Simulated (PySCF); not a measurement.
GaH₅O₄, neutral, multiplicity 1. Atoms are numbered in the order given.

```xyz
10

Ga     0.1076     0.2029     0.0125
O      0.9463    -0.6329    -1.3638
H      1.9050    -0.6621    -1.2991
O      0.6004    -0.2915     1.6702
H      0.4642     0.3936     2.3315
O     -0.7012     1.7819    -0.1825
H     -0.8262     2.0285    -1.1039
O     -1.2386    -1.4027    -0.1540
H     -1.0877    -1.8273     0.7050
H     -0.6453    -1.8594    -0.7812
```

The structure is a stationary point at PBE0-D3(BJ)/def2-SVP. The structure was generated by enumeration; whether it is a known compound was not checked. Other conformers were not sampled.

All values below come from TDDFT-PBE/def2-SVPD run with PySCF.

Vertical excitations. Gas-phase values at a fixed geometry.

Computed excitation energies, oscillator strengths and character:
| state | energy (eV) | λ (nm) | f | main pairs |
|---|---|---|---|---|
| S1 | 5.29 | 235 | 0.007 | HOMO→LUMO 98 % |
| S2 | 5.49 | 226 | 0.034 | HOMO−1→LUMO 97 % |
| S3 | 5.61 | 221 | 0.066 | HOMO−2→LUMO 98 % |
| S4 | 6.27 | 198 | 0.055 | HOMO−3→LUMO 89 % |
| S5 | 6.33 | 196 | 0.042 | HOMO−4→LUMO 87 % |
| S6 | 6.76 | 183 | 0.022 | HOMO→LUMO+1 90 % |
| S7 | 6.88 | 180 | 0.006 | HOMO−1→LUMO+1 79 %, HOMO−2→LUMO+1 16 % |
| S8 | 6.98 | 178 | 0.022 | HOMO−2→LUMO+1 79 %, HOMO−1→LUMO+1 13 % |
| S9 | 7.11 | 174 | 0.002 | HOMO→LUMO+2 96 % |
| S10 | 7.18 | 173 | 0.013 | HOMO−5→LUMO 92 % |
| T1 | 5.09 | 244 | 0 | HOMO→LUMO 99 % |
| T2 | 5.26 | 236 | 0 | HOMO−1→LUMO 99 % |
| T3 | 5.35 | 232 | 0 | HOMO−2→LUMO 99 % |
| T4 | 5.98 | 207 | 0 | HOMO−3→LUMO 98 % |
Triplets are in the Tamm–Dancoff approximation, which puts them higher than full response would, so one can lie above its singlet here.
